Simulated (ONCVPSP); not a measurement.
# What the settings do to the ONCV potential of Pa (Z = 91)

Base potential:

| Property | Result |
| --- | --- |
| Element | Pa |
| Generator | ONCVPSP 4.0.1 |
| Type | optimised norm-conserving Vanderbilt (ONCV) |
| Functional | PW91 |
| Relativity | fully relativistic |
| Frozen core | [Xe] 4f14 5d10 |
| Valence charge | 13 |
| Reference configuration | 5f2 6s2 6p6 6d1 7s2 |
| Partial waves | 6s+7s: rc 2.10 bohr, ncon 4, nbas 8, qcut 5.3 1/bohr, 2 projectors; 6p: rc 2.35 bohr, ncon 4, nbas 8, qcut 7 1/bohr, 1 projector; 6d: rc 2.60 bohr, ncon 3, nbas 7, qcut 4.2 1/bohr, 2 projectors, debl 0.6 Ha; 5f: rc 1.65 bohr, ncon 3, nbas 7, qcut 10.7 1/bohr, 2 projectors, debl 1.3 Ha |
| Local potential | polynomial inside 1.15 bohr (lpopt 5, dvloc0 4 Ha) |
| Core correction | polynomial model core, fcfact 0.4 |

Open shells are filled in proportion to 2j + 1.

Cutoffs, loose and tight: the cutoffs (Ha) at which the residual kinetic energy of the hardest occupied pseudo-wave falls to 1 and 0.1 mHa per electron. They do not see the model core or the augmentation charge, which bear on the density cutoff. Test errors are all-electron minus pseudo excitation energies from the reference, over the configurations 5f2 6s2 6p6 6d1 7s1; 5f2 6s2 6p6 6d1 7s0; 5f2 6s2 6p6 6d0 7s0; 5f2 6s2 6p5 6d1 7s2. A dash means not determined; rows that change the core or the reference have their own tests. The largest error is taken over the tests solved by every variant that gives reliable tests at all: 5f2 6s2 6p5 6d1 7s2; 5f2 6s2 6p6 6d1 7s0; 5f2 6s2 6p6 6d1 7s1.

A true bound ghost makes a file unfit for plane-wave use even where its test errors are small: the radial tests pick states by their node count and pass the ghost by.

```csv
change,outcome,"cutoff, loose","cutoff, tight",bound ghosts,GHOST(+) flags above zero,largest test error (meV)
base,generated,41 Ha,46 Ha,"s, p3/2, p1/2","d5/2, d3/2",-8.2
f: rc 1.18,generated,50 Ha,59 Ha,"s, p3/2, p1/2","d5/2, d3/2",-8.6
f: rc 1.38,generated,45 Ha,51 Ha,"s, p3/2, p1/2","d5/2, d3/2",-8.4
f: rc 1.78,generated,39 Ha,44 Ha,"s, p3/2, p1/2","d5/2, d3/2",-8.1
f: rc 2.04,generated,34 Ha,40 Ha,"s, p3/2, p1/2","d5/2, d3/2",-8.2
f: rc 2.32,generated,29 Ha,33 Ha,"s, p3/2, p1/2","d5/2, d3/2",-9.4
```

What comes out with this change to the base: f: rc 1.6?

outcome: generated; cutoff, loose: 41 Ha; cutoff, tight: 47 Ha; bound ghosts: s, p3/2, p1/2; GHOST(+) flags above zero: d5/2, d3/2; largest test error (meV): -8.2.

What comes out with this change to the base: f: rc 2.2?

outcome: generated; cutoff, loose: 31 Ha; cutoff, tight: 35 Ha; bound ghosts: s, p3/2, p1/2; GHOST(+) flags above zero: d5/2, d3/2; largest test error (meV): -8.8.

Reading the sweep of the f radius (base included, trends over the rows without a ghost): Bound ghosts are found at 1.18, 1.38, 1.6, 1.65, 1.78, 2.04, 2.2, 2.32 bohr. Every judged row has one, so this setting neither creates nor removes them.

Cost: 8 timed runs behind this took 9.4 to 9.7 s of wall time each (median 9.5 s), on one thread (processor not recorded).
